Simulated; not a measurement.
One geometry of NbS(OEt)3 (C6H15NbO3S), several levels of theory.

```yaml
crystal:
  periodic: [false, false, false]
  atoms:
    - {symbol: Nb, position_ang: [0.011645, 0.008770, -0.270607]}
    - {symbol: S, position_ang: [-0.010886, 0.070350, 1.913952]}
    - {symbol: O, position_ang: [1.613971, 0.793899, -0.889491]}
    - {symbol: C, position_ang: [2.820038, 1.470712, -0.581607]}
    - {symbol: C, position_ang: [3.638443, 0.733200, 0.468347]}
    - {symbol: H, position_ang: [3.395174, 1.576363, -1.529282]}
    - {symbol: H, position_ang: [2.574777, 2.500028, -0.232212]}
    - {symbol: H, position_ang: [4.569637, 1.291778, 0.694102]}
    - {symbol: H, position_ang: [3.058451, 0.621967, 1.407299]}
    - {symbol: H, position_ang: [3.919200, -0.278331, 0.109668]}
    - {symbol: O, position_ang: [-1.472860, 0.969395, -0.932338]}
    - {symbol: C, position_ang: [-2.674392, 1.676613, -0.682279]}
    - {symbol: C, position_ang: [-2.502633, 2.739520, 0.393185]}
    - {symbol: H, position_ang: [-2.998776, 2.135388, -1.643951]}
    - {symbol: H, position_ang: [-3.463470, 0.946874, -0.387133]}
    - {symbol: H, position_ang: [-3.463933, 3.262029, 0.575193]}
    - {symbol: H, position_ang: [-2.164781, 2.281203, 1.345246]}
    - {symbol: H, position_ang: [-1.750298, 3.494529, 0.084991]}
    - {symbol: O, position_ang: [-0.081754, -1.791661, -0.832981]}
    - {symbol: C, position_ang: [-0.104096, -3.164342, -0.482873]}
    - {symbol: C, position_ang: [-1.178934, -3.474537, 0.548906]}
    - {symbol: H, position_ang: [-0.273501, -3.745090, -1.417838]}
    - {symbol: H, position_ang: [0.901011, -3.452332, -0.097304]}
    - {symbol: H, position_ang: [-1.163313, -4.552472, 0.809570]}
    - {symbol: H, position_ang: [-1.012477, -2.886171, 1.474416]}
    - {symbol: H, position_ang: [-2.186255, -3.227661, 0.155029]}
basis:
  gaussian: {orbitals: def2-TZVP, fitting: {mean_field: def2-universal-jkfit}, initial_orbitals: start.molden}
hamiltonian: {xc: pbe, dispersion: d4}
scf: {omitted_lower_state_checks: [starts]}
output: {orbitals: {seedname: orbitals}}
```

The file start.molden holds the orbitals of an earlier run on this structure, at another level or in another basis.

```sh
$ dft run in.yaml --threads 2 --pin off --events-out ev --progress --plain --max-ram 32768MiB --backend cuda --devices 0, --max-vram 18GiB
```

Output, abridged:

```
Functional definition: PBE
1334 factors; integrals over basis functions are off by at most 9.3e-1 eV
mean field evaluation 1: about -24985.7379 eV, gradient 1.6e1 eV
mean field evaluation 2: about -24986.0365 eV, gradient 2.9e-1 eV
mean field evaluation 4: about -24986.0346 eV, gradient 5.6e-4 eV
mean field -24986.03455659 eV, -918.2198338120 hartree, gradient 2.3e-5 eV, S^2 0.000000; 0 other end points of the search recorded, 0 dependent functions left out
reference -24986.03464226 eV, -918.2198369607 hartree; 52, 52 occupied and 394, 394 virtual orbitals, 1334 factors
Total energy: -24986.71884870 eV, -918.2449810834 hartree
Checks for a lower state left out: starts
```

Run time 7.5 s (2 threads of AMD EPYC 7R13 on a shared host and a share (18 GiB) of an NVIDIA H100 80GB HBM3).

As the first input, with `gaussian: {orbitals: def2-SVP, initial_orbitals: start.molden}`, `hamiltonian: {xc: pbe0, dispersion: d4}` (abridged; 10 s):

```
Functional definition: PBE0
mean field -24968.51254270 eV, -917.5759116785 hartree, gradient 1.8e-5 eV, S^2 0.000000
Total energy: -24969.10926401 eV, -917.5978407821 hartree
Checks for a lower state left out: starts
```

Geometry: PBE-D4/def2-SVP.

In the def2 sets Nb takes a core potential; there is no spin–orbit coupling. Single mean-field runs in def2-TZVP are fitted with def2-universal-jkfit.
